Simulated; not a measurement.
Values are calculated unless marked as measured or tabulated.
Exchange energies: the exact (Fock) value of the Kohn-Sham orbitals and density-functional approximations, as 100 (|E| - |E exact|)/|E exact|, negative where the magnitude is too small. Species: Cs+ [Xe]; Rh4+ [Kr] 4d5; Pd45+ 1s1; Al+ [Ne] 3s2. Level of theory: non-relativistic Kohn-Sham, PBE, spin-polarised, spherical densities, point nucleus (a radial shooting solver on a logarithmic mesh with Libxc functionals). Every spin shell is full or empty, so the densities are truly spherical. Functionals are evaluated on that one density, not self-consistently.

| functional | Cs+ | Rh4+ | Pd45+ | Al+ |
|---|---|---|---|---|
| exact (hartree) | -183.955 | -132.618 | -14.3687 | -17.8561 |
| LDA | -4.69 | -5.15 | -14.22 | -8.42 |
| B88 | +0.01 | -0.02 | -0.87 | +0.11 |
| revPBE | -0.31 | -0.32 | -0.63 | +0.06 |
| RPBE | -0.26 | -0.26 | -0.41 | +0.23 |
| PW86 | -0.25 | -0.18 | -0.36 | +0.75 |
| WC | -0.84 | -0.96 | -4.04 | -1.61 |
| EV93 | -0.39 | -0.24 | +3.70 | +1.75 |
| TPSS | -0.34 | -0.28 | 0.00 | +0.38 |
| Tao-Mo | -0.84 | -0.81 | +0.01 | +0.09 |
| TASK | -2.20 | -2.29 | 0.00 | -2.99 |

Run times: 4 timed runs behind this took 0.06 to 0.21 s of wall time each, on one thread (processor not recorded).
